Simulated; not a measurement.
Series (H2InX)2: PBE-D4/def2-SVP single points on relaxed structures, gas phase. Core potentials for In, no spin–orbit coupling. Binding counts from free atoms in the multiplicity of their measured ground term, without zero-point energy. The structures are stationary points that may keep the symmetry of their start.

```json
{"species": "(H2In-mu-Cl)2 (In2H4Cl2)", "atoms": "8", "state": "singlet", "geometry": "PBE0-D4/def2-SVP", "HOMO (eV)": "-6.94", "LUMO (eV)": "-1.87", "gap (eV)": "5.08", "binding per atom (eV)": "2.30", "point group (within 0.1 Å)": "D2h"}
{"species": "(H2In-mu-F)2 (In2H4F2)", "atoms": "8", "state": "singlet", "geometry": "B3LYP-D4/def2-SVP", "HOMO (eV)": "-7.11", "LUMO (eV)": "-1.63", "gap (eV)": "5.49", "binding per atom (eV)": "2.62", "point group (within 0.1 Å)": "D2h"}
{"species": "(H2In-mu-OH)2 (In2O2H6)", "atoms": "10", "state": "singlet", "geometry": "PBE0-D4/def2-SVP", "HOMO (eV)": "-6.64", "LUMO (eV)": "-1.44", "gap (eV)": "5.20", "binding per atom (eV)": "2.80", "point group (within 0.1 Å)": "C2v"}
{"species": "(H2In-mu-AsH2)2 (In2As2H8)", "atoms": "12", "state": "singlet", "geometry": "PBE0-D4/def2-SVP", "HOMO (eV)": "-5.98", "LUMO (eV)": "-1.57", "gap (eV)": "4.41", "binding per atom (eV)": "2.23", "point group (within 0.1 Å)": "D2h"}
{"species": "(H2In-mu-OEt)2 (C4H14In2O2)", "atoms": "22", "state": "singlet", "geometry": "PBE-D4/def2-SVP", "HOMO (eV)": "-5.98", "LUMO (eV)": "-1.15", "gap (eV)": "4.83", "binding per atom (eV)": "3.63", "point group (within 0.1 Å)": "C2"}
```

The gap (eV) runs from 4.41 ((H2In-mu-AsH2)2) to 5.49 ((H2In-mu-F)2).

Timing: 15 of the runs behind this (inputs of 8 to 22 atoms) needed 1.4 to 85 s of wall time each (median 6 s), on 2 to 4 threads of various AMD EPYC and Arm Neoverse processors, plus one NVIDIA H100 GPU for 3 of the runs. The hosts and some GPUs were shared, and the program was a development build.
